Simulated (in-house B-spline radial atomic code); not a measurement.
Ionisation energies with and without relativity, with size and susceptibility from the Dirac run. Dirac energy differences include first-order Breit, QED and recoil terms. NIST's values go from ground level to ground level; the uncertainty of those that are theory runs from under 0.1 % in few-electron ions to several per cent in heavy many-electron ones. Computed with a B-spline radial code for spherical atoms: non-relativistic Hartree-Fock and Dirac-Hartree-Fock, averages of the configuration (point nuclei without relativity, finite nuclei with it).

For ions that NIST doesn't list, the configuration is carried over from the isoelectronic series.

| ion | configuration | configuration after | ionisation non-relativistic (eV) | ionisation Dirac Breit and QED (eV) | tabulated value (eV) | tabulated kind | radius at density 0.001 (bohr) | diamagnetic susceptibility (10⁻⁶ cm³/mol) |
| --- | --- | --- | --- | --- | --- | --- | --- | --- |
| N+ | [He] 2s2 2p2 | [He] 2s2 2p1 | 28.073 | 28.065 | 29.60125 | semi-empirical | 2.988 | -6.1989 |
| Ar+ | [Ne] 3s2 3p5 | [Ne] 3s2 3p4 | ? | ? | ? | measured | ? | ? |
| Kr+ | [Ar] 3d10 4s2 4p5 | [Ar] 3d10 4s2 4p4 | ? | ? | ? | measured | ? | ? |
| Es+ | [Rn] 5f11 7s1 | [Rn] 5f11 | 9.609 | 11.383 | 12.2 | semi-empirical | 4.45 | -54.707 |
| Ds+ | [Rn] 5f14 6d7 7s2 | [Rn] 5f14 6d6 7s2 | 25.008 | 20.286 | - | - | 4.189 | -56.226 |
| Rg+ | [Rn] 5f14 6d9 7s1 | [Rn] 5f14 6d7 7s2 | - | - | - | - | 4.053 | -54.282 |

Question: Fill in the row of Ar+.

Answer: ionisation non-relativistic (eV): 27.418; ionisation Dirac Breit and QED (eV): 27.400; tabulated value (eV): 27.62967; radius at density 0.001 (bohr): 3.427; diamagnetic susceptibility (10⁻⁶ cm³/mol): -15.935.

Question: Fill in the row of Kr+.

Answer: ionisation non-relativistic (eV): 24.140; ionisation Dirac Breit and QED (eV): 24.147; tabulated value (eV): 24.35984; radius at density 0.001 (bohr): 3.73; diamagnetic susceptibility (10⁻⁶ cm³/mol): -25.059.

Run times: 23 timed runs behind this needed 0.03 to 3.8 s of wall time each (median 0.77 s), on one thread (processor not recorded).
